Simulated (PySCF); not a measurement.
C8H8OS.
Atom-mapped SMILES: `[O:1]=[S@@:2]1[CH2:3][CH2:4][c:5]2[cH:6][cH:7][cH:8][cH:9][c:10]21`

Probes without a nucleus sit at each ring's centroid and 1 Å off its mean plane on both sides; NICS is minus the shielding there, NICSzz its component along the normal. Level: GIAO PBE0/pcSseg-1 (PySCF, non-relativistic, gas phase) on the PBE0-D3(BJ)/def2-SVP geometry, one conformer.

Ring bond lengths (Å), with Mayer bond orders in brackets: S2–C3 1.842 (0.86), C3–C4 1.523 (1.01), C4–C5 1.503 (1.04), C5–C10 1.398 (1.30), C10–S2 1.811 (0.89); C5–C6 1.394 (1.44), C6–C7 1.396 (1.44), C7–C8 1.397 (1.43), C8–C9 1.395 (1.44), C9–C10 1.389 (1.42), C10–C5 1.398 (1.30).

Give the NICS values of each ring in ppm.

```tsv
ring	type	NICS(0)	NICS(1), two faces	NICS(1)zz, two faces	rms pucker (Å)	centre to ring atoms, mean (Å)
S2–C3–C4–C5–C10	5-membered ring with S; formal bonds 1 aromatic, 4 single	-0.4	-4.4 / -0.4	-1.6 / 1.6	0.18	1.35
C5–C6–C7–C8–C9–C10	6-membered carbocycle; formal bonds all aromatic	-8.7	-10.8 / -11.6	-26.9 / -28.0	0.00	1.39
```

What can be read from them?

- S2–C3–C4–C5–C10: mean NICS(1)zz 0.0 ppm, near zero. C3, C4 have four or more neighbours, so the value isn't read as a sign of a π ring current. The two faces differ by 3.2 ppm, so no symmetry operation interchanges them.
- C5–C6–C7–C8–C9–C10: mean NICS(1)zz -27.4 ppm, shielded. The ring is flat and has no four-coordinate atom; by the NICS criterion it is aromatic, though in fused rings the probe also feels the neighbouring ring.

What does the geometric index give? HOMA = 1 − mean of α(R − Ropt)² over the ring bonds, with Krygowski's 1993 parameters (CC: Ropt 1.388 Å, α 257.7 Å⁻²).

- C5–C6–C7–C8–C9–C10: HOMA 0.99 = 1 − EN − GEO, with mean bond length 1.395 Å, EN = α(Ropt − mean)² = 0.011 and GEO = α × variance = 0.002. The geometric and the magnetic index point the same way.

What field does 14.1 T along the ring normal induce along that normal at the second NICS(1) probe listed for ring S2–C3–C4–C5–C10, 1 Å off the ring?

NICSzz × B0 = 1.6 ppm × 14.1 T = 23 μT, along the applied field.

Give the inner angles of the rings and the Hirshfeld charges of the ring atoms.

- S2–C3–C4–C5–C10: S2 87.6° (+0.313 e), C3 106.8° (-0.079 e), C4 105.6° (-0.067 e), C5 113.4° (+0.007 e), C10 112.6° (-0.039 e); sum 526.0° against 540° for a flat convex ring.
- C5–C6–C7–C8–C9–C10: C5 118.9° (+0.007 e), C6 119.4° (-0.047 e), C7 120.9° (-0.038 e), C8 120.0° (-0.045 e), C9 118.4° (-0.043 e), C10 122.3° (-0.039 e); sum 720.0° against 720° for a flat convex ring.

What are the shieldings of the ring atoms and their hydrogens in the same run (means over atoms taken as equivalent)?

```json
{"atoms": "S2", "environment": "sulfinyl sulfur", "σ isotropic (ppm)": "141.0"}
{"atoms": "C3", "environment": "sp3 carbon bound to sulfur", "σ isotropic (ppm)": "126.8"}
{"atoms": "C4", "environment": "benzylic-type carbon", "σ isotropic (ppm)": "149.9"}
{"atoms": "C5", "environment": "substituted aromatic carbon", "σ isotropic (ppm)": "34.4"}
{"atoms": "C6", "environment": "aromatic CH carbon", "σ isotropic (ppm)": "53.7"}
{"atoms": "C7", "environment": "aromatic CH carbon", "σ isotropic (ppm)": "47.3"}
{"atoms": "C8", "environment": "aromatic CH carbon", "σ isotropic (ppm)": "51.1"}
{"atoms": "C9", "environment": "aromatic CH carbon", "σ isotropic (ppm)": "51.8"}
{"atoms": "C10", "environment": "substituted aromatic carbon", "σ isotropic (ppm)": "29.0"}
{"atoms": "H on C3", "environment": "methylene hydrogen", "σ isotropic (ppm)": "28.80"}
{"atoms": "H on C3", "environment": "methylene hydrogen", "σ isotropic (ppm)": "28.43"}
{"atoms": "H on C4", "environment": "methylene hydrogen", "σ isotropic (ppm)": "28.20"}
{"atoms": "H on C4", "environment": "methylene hydrogen", "σ isotropic (ppm)": "27.08"}
{"atoms": "H on C6", "environment": "aromatic hydrogen", "σ isotropic (ppm)": "23.65"}
```

The list is cut; further classes of hydrogen are left out.

How do the values depend on the level or the medium?

```csv
level,"NICS(0), S2–C3–C4–C5–C10","mean NICS(1)zz, S2–C3–C4–C5–C10","NICS(0), C5–C6–C7–C8–C9–C10","mean NICS(1)zz, C5–C6–C7–C8–C9–C10"
"PBE0/pcSseg-1, gas",-0.4,0.0,-8.7,-27.4
"PBE0/pcSseg-1, IEF-PCM acetone",-0.6,-0.1,-8.6,-27.5
"PBE0/pcSseg-1, IEF-PCM tetrahydrofuran",-0.6,-0.1,-8.6,-27.5
```

The geometry is the same throughout; the continuum's cavity takes Bondi-type radii × 1.2.

Cost: 3 timed runs behind this (PBE0/pcSseg-1 NMR shielding; inputs of 18 atoms) needed 44 s to 1.8 min of wall time each, on one thread (processor not recorded).
